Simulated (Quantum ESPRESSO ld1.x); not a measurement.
Species: the francium ion Fr56+. Configuration: [Ar] 3d10 4s2 4p1. Calculated with ld1.x of Quantum ESPRESSO 7.5: non-relativistic Kohn-Sham, LDA (Slater exchange, VWN5 correlation), spin-unpolarised, spherical densities, point nucleus; relativity is left out, which matters for an element this heavy.

Normalised radial functions P(r) = r R(r), r in bohr:

r              4p
0.001051   0.0044
0.001495   0.0087
0.002142   0.0173
0.003071   0.0342
0.004401   0.0662
0.006258   0.1233
0.00897    0.2243
0.01286    0.3860
0.01843    0.6104
0.0262     0.8408
0.03756    0.9294
0.05383    0.6040
0.07716   -0.2760
0.1106    -1.2079
0.1573    -0.9979
0.2254     0.7525
0.3231     2.0675
0.4631     1.3328
0.6584     0.2839
0.9437     0.0140

4p: eigenvalue -3305.7 eV, 2 radial nodes at r = 0.0701, 0.197 bohr, <r> = 0.336 bohr, 90 % of the charge inside 0.477 bohr.

Time and hardware: the run behind this took 0.93 s of wall time on one thread (processor not recorded).
